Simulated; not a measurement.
Results at the PBE0-D4/def2-TZVP geometry: HOMO–LUMO gap (PBE0/def2-TZVPP) 6.01 eV; HOMO energy (PBE0/def2-TZVPP) -6.69 eV; HOMO energy (PBE/def2-TZVPP) -5.56 eV.

Each molecule was computed in one conformer, which needn't be the lowest.

Q: Which molecule gave them?
A. `[CH2]1C[S][AlH]1`
B. `CC#C[SiH3]`
C. `O[P](O)[GeH3]`
D. `O/C=C\I`

A: D. The others give `CC#C[SiH3]`: 7.97, -7.73, -6.54; `[CH2]1C[S][AlH]1`: 5.96, -6.97, -5.86; `O[P](O)[GeH3]`: 6.44, -6.65, -5.53.

Wall-clock times of runs on species here: PBE0-D4/def2-TZVP vibrational analysis (4 runs), 75 s to 3.3 min each. They ran on 2 to 4 threads of AMD EPYC 7R13 or Arm Neoverse V1 (where recorded). Some shared hosts; development build.
